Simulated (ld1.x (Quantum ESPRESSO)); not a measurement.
**Plane-wave convergence, TM potential for Ta**

```
Element                 : tantalum (Ta)
Generator               : ld1.x (Quantum ESPRESSO) 7.5
Type                    : norm-conserving Troullier–Martins (Kleinman–Bylander form)
Functional              : LDA (PZ)
Relativity              : scalar-relativistic
Frozen core             : [Kr] 4d10 4f14
Valence charge          : 13
Reference configuration : 5s2 5p6 5d3 6s1.75 6p0 (charge +0.25)
Partial waves           : 5s (bound): rc 1.65 bohr; 5p (bound): rc 2.00 bohr; 5d (bound): rc 1.80 bohr; 5f channel at 0.4 Ry: rc 1.60 bohr
Local potential         : all-electron potential smoothed inside 1.35 bohr (lloc = -2)
Core correction         : none
```

Occupied shells without a wave of their own: 6s. They enter only through the test configuration that unscreens the potential.

The pseudo-atom Hamiltonian at the reference potential is diagonalised in spherical Bessel functions j_l(qr) that vanish at 20 bohr, with q² up to the cutoff. All-electron valence levels (Ry): 5s -5.5043, 6s -0.5233, 5p -3.0328, 6p -0.2000, 5d -0.3988.

**Question.** How do the lowest levels (Ry) of each channel move with the cutoff, and are there ghosts?

**Answer.**

```json
{"cutoff (Ry)": "8", "s #1": "-5.3491", "s #2": "-0.5246", "s #3": "-0.0496", "p #1": "-2.5501", "p #2": "-0.1592", "p #3": "0.0128", "d #1": "-0.2029", "f #1": "0.0703", "f #2": "0.1788", "Σ f·Δε (mRy)": "3828.3"}
{"cutoff (Ry)": "12", "s #1": "-5.3587", "s #2": "-0.5375", "s #3": "-0.0517", "p #1": "-2.9138", "p #2": "-0.1887", "p #3": "0.0071", "d #1": "-0.3074", "f #1": "0.0703", "f #2": "0.1787", "Σ f·Δε (mRy)": "1290.3"}
{"cutoff (Ry)": "15", "s #1": "-5.3766", "s #2": "-0.5376", "s #3": "-0.0517", "p #1": "-3.0061", "p #2": "-0.1988", "p #3": "0.0053", "d #1": "-0.3451", "f #1": "0.0703", "f #2": "0.1787", "Σ f·Δε (mRy)": "588.0"}
{"cutoff (Ry)": "21", "s #1": "-5.4534", "s #2": "-0.5400", "s #3": "-0.0520", "p #1": "-3.0308", "p #2": "-0.2031", "p #3": "0.0045", "d #1": "-0.3902", "f #1": "0.0703", "f #2": "0.1786", "Σ f·Δε (mRy)": "146.5"}
{"cutoff (Ry)": "25", "s #1": "-5.4762", "s #2": "-0.5412", "s #3": "-0.0521", "p #1": "-3.0317", "p #2": "-0.2036", "p #3": "0.0044", "d #1": "-0.3956", "f #1": "0.0703", "f #2": "0.1786", "Σ f·Δε (mRy)": "77.1"}
{"cutoff (Ry)": "35", "s #1": "-5.4972", "s #2": "-0.5423", "s #3": "-0.0522", "p #1": "-3.0324", "p #2": "-0.2037", "p #3": "0.0044", "d #1": "-0.3988", "f #1": "0.0703", "f #2": "0.1786", "Σ f·Δε (mRy)": "19.3"}
{"cutoff (Ry)": "45", "s #1": "-5.4981", "s #2": "-0.5426", "s #3": "-0.0522", "p #1": "-3.0328", "p #2": "-0.2037", "p #3": "0.0044", "d #1": "-0.3988", "f #1": "0.0703", "f #2": "0.1786", "Σ f·Δε (mRy)": "14.6"}
{"cutoff (Ry)": "50", "s #1": "-5.5004", "s #2": "-0.5430", "s #3": "-0.0523", "p #1": "-3.0328", "p #2": "-0.2037", "p #3": "0.0044", "d #1": "-0.3988", "f #1": "0.0703", "f #2": "0.1786", "Σ f·Δε (mRy)": "9.1"}
{"cutoff (Ry)": "60", "s #1": "-5.5031", "s #2": "-0.5435", "s #3": "-0.0524", "p #1": "-3.0328", "p #2": "-0.2037", "p #3": "0.0044", "d #1": "-0.3988", "f #1": "0.0703", "f #2": "0.1786", "Σ f·Δε (mRy)": "2.8"}
{"cutoff (Ry)": "70", "s #1": "-5.5041", "s #2": "-0.5436", "s #3": "-0.0524", "p #1": "-3.0328", "p #2": "-0.2037", "p #3": "0.0044", "d #1": "-0.3988", "f #1": "0.0703", "f #2": "0.1785", "Σ f·Δε (mRy)": "0.7"}
{"cutoff (Ry)": "90", "s #1": "-5.5042", "s #2": "-0.5436", "s #3": "-0.0524", "p #1": "-3.0328", "p #2": "-0.2037", "p #3": "0.0044", "d #1": "-0.3989", "f #1": "0.0703", "f #2": "0.1781", "Σ f·Δε (mRy)": "0.4"}
{"cutoff (Ry)": "400", "s #1": "-5.5043", "s #2": "-0.5437", "s #3": "-0.0524", "p #1": "-3.0328", "p #2": "-0.2037", "p #3": "0.0044", "d #1": "-0.3989", "f #1": "-5.1850", "f #2": "0.0703", "Σ f·Δε (mRy)": "0.0"}
```

Result: ghost state, extra bound levels that the all-electron valence spectrum of the same l lacks: f at -70.5 eV (a true bound ghost makes a file unfit for plane-wave use); 10 mRy is reached at 50 Ry and 1 mRy at 70 Ry.

Note: ghost state, extra bound levels that the all-electron valence spectrum of the same l lacks: f at -70.5 eV. A true bound ghost makes a file unfit for plane-wave use. The potential misses its own reference levels by up to 0.3 eV. Its largest configuration-test error is -719 meV.

Timing: the run behind this took 4.8 s of wall time on one thread (processor not recorded).
